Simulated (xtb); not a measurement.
C4H15HfN2OSi (SMILES C[N](C)[Hf]([O][SiH3])[N](C)C), doublet, from a rough starting geometry (GFN-xTB shapes and energies of metal compounds can be far from the true ones) (the multiplicity is a formal guess); GFN2-xTB in xtb.

Input for xtb:
```
$ xtb mol.xyz --gfn 2 --uhf 1 --opt vtight --json

# file mol.xyz
24

Hf    -0.08026577    -0.48981290    -0.33701558
N     -0.12791458    -1.73202428     1.18524829
C     -1.21696810    -1.22808953     2.07246004
C      1.11397625    -1.84921658     1.89861569
H     -1.36606917    -1.90489802     2.96287036
H     -0.85654330    -0.25605621     2.49641469
H     -2.10747413    -1.09868257     1.54530877
H      1.46030270    -0.89825896     2.20182210
H      0.99161534    -2.53284250     2.75883304
H      1.83600149    -2.23955602     1.21119383
N      1.17803050     1.03492226    -0.14574928
C      0.37875647     1.97177591     0.63776036
C      1.48895907     1.41457266    -1.42314107
H      0.95327747     2.98100705     0.77068551
H     -0.58197858     2.27412364     0.10151807
H      0.07499669     1.61827343     1.65189496
H      0.54241958     1.85539759    -1.96803635
H      2.15489538     2.39204880    -1.30409243
H      2.06473967     0.73653530    -1.93391828
O     -1.60900357    -0.06097782    -1.30057951
Si    -1.62309890    -0.33369423    -2.86661236
H     -1.68265244     0.83855807    -3.62412442
H     -2.74543732    -1.28307491    -3.27850320
H     -0.32614765    -1.14635633    -3.21131277
```

What the program printed (banner, timings and long lists left out):

```
   ID    Z sym.   atoms
    1   72 Hf     1
    2    7 N      2, 11
    3    6 C      3, 4, 12, 13
    4    1 H      5-10, 14-19, 22-24
    5    8 O      20
    6   14 Si     21

           -------------------------------------------------
          |                Calculation Setup                |
           -------------------------------------------------

molecular fragmentation (1/2 indicates fragments):
111111111211111111122222
# atoms in fragment 1/2:    18     6
 fragment masses (1/2) :      265.63       48.12
CMA distance (Bohr)    :   5.335
constraining FC (au)   :  0.0500

           -------------------------------------------------
          |                 G F N 2 - x T B                 |
           -------------------------------------------------

          ...................................................
          :                      SETUP                      :
          :.................................................:
          :  # basis functions                  63          :
          :  # atomic orbitals                  61          :
          :  # shells                           35          :
          :  # electrons                        55          :
          :  max. iterations                   250          :
          :  Hamiltonian                  GFN2-xTB          :
          :  restarted?                      false          :
          :  GBSA solvation                  false          :
          :  PC potential                    false          :
          :  electronic temp.          300.0000000     K    :
          :  accuracy                    1.0000000          :
          :  -> integral cutoff          0.2500000E+02      :
          :  -> integral neglect         0.1000000E-07      :
          :  -> SCF convergence          0.1000000E-05 Eh   :
          :  -> wf. convergence          0.1000000E-03 e    :
          :  Broyden damping             0.4000000          :
          :  net charge                          0          :
          :  unpaired electrons                  1          :
          ...................................................

 iter      E             dE          RMSdq      gap      omega  full diag
   1    -14.5414633 -0.145415E+02  0.207E+01    0.61       0.0  T
   2    -22.7483867 -0.820692E+01  0.218E+01    0.48       1.0  T
   3    -26.2489468 -0.350056E+01  0.117E+01    0.32       1.0  T
   4    -28.7089575 -0.246001E+01  0.623E+00    0.27       1.0  T
[...]
 * total energy  :   -29.3886397 Eh     change       -0.4979178E-06 Eh
 * total energy  :   -29.3886399 Eh     change       -0.1968836E-06 Eh
 * total energy  :   -29.3886402 Eh     change       -0.3667771E-06 Eh
 * total energy  :   -29.3886409 Eh     change       -0.6194525E-06 Eh
 * total energy  :   -29.3886414 Eh     change       -0.5867993E-06 Eh
 * total energy  :   -29.3886419 Eh     change       -0.4723214E-06 Eh
 * total energy  :   -29.3886423 Eh     change       -0.3424330E-06 Eh
 * total energy  :   -29.3886424 Eh     change       -0.1883815E-06 Eh
 * total energy  :   -29.3886426 Eh     change       -0.1258592E-06 Eh
 * total energy  :   -29.3886427 Eh     change       -0.1162461E-06 Eh
 * total energy  :   -29.3886428 Eh     change       -0.1069579E-06 Eh
 * total energy  :   -29.3886429 Eh     change       -0.8900994E-07 Eh
   *** GEOMETRY OPTIMIZATION CONVERGED AFTER 54 ITERATIONS ***
         :: total energy             -29.388642882006 Eh    ::
[...]
     3   6 C    3.990 --     2 N    1.013     5 H    0.969     7 H    0.937
                             6 H    0.913     1 Hf   0.121
     4   6 C    3.989 --     2 N    1.016     9 H    0.971    10 H    0.956
                             8 H    0.934
     5   1 H    0.997 --     3 C    0.969
     6   1 H    0.997 --     3 C    0.913
     7   1 H    0.993 --     3 C    0.937
     8   1 H    0.997 --     4 C    0.934
     9   1 H    0.997 --     4 C    0.971
    10   1 H    0.996 --     4 C    0.956
    11   7 N    3.126 --    13 C    1.013    12 C    1.012     1 Hf   0.895
    12   6 C    3.993 --    11 N    1.012    14 H    0.969    15 H    0.928
                            16 H    0.919     1 Hf   0.125
    13   6 C    3.991 --    11 N    1.013    18 H    0.970    19 H    0.943
                            17 H    0.940
    14   1 H    0.998 --    12 C    0.969
    15   1 H    0.997 --    12 C    0.928
    16   1 H    0.995 --    12 C    0.919
    17   1 H    0.997 --    13 C    0.940
    18   1 H    0.998 --    13 C    0.970
    19   1 H    0.996 --    13 C    0.943
    20   8 O    2.248 --    21 Si   1.315     1 Hf   0.685
    21  14 Si   4.016 --    20 O    1.315    23 H    0.870    22 H    0.868
                            24 H    0.794     1 Hf   0.135
    22   1 H    0.983 --    21 Si   0.868
    23   1 H    0.983 --    21 Si   0.870
    24   1 H    0.981 --    21 Si   0.794
 ---------------------------------------------------------------------------

Topologies differ in total number of bonds
Writing topology from bond orders to xtbtopo.mol

molecular dipole:
                 x           y           z       tot (Debye)
 q only:        0.745       0.230       0.769
   full:        0.483       0.180       0.252       1.458
molecular quadrupole (traceless):
                xx          xy          yy          xz          yz          zz
 q only:       -3.809       0.463       1.102      -5.839      -0.981       2.707
  q+dip:       -4.838       1.076       2.746      -7.198      -0.322       2.092
   full:       -3.306       0.277       1.522      -6.582       0.374       1.784

optimized geometry written to: xtbopt.xyz

           -------------------------------------------------
          | TOTAL ENERGY              -29.388642882006 Eh   |
          | GRADIENT NORM               0.000033129410 Eh/α |
          | HOMO-LUMO GAP               0.426390403731 eV   |
           -------------------------------------------------

normal termination of xtb
```
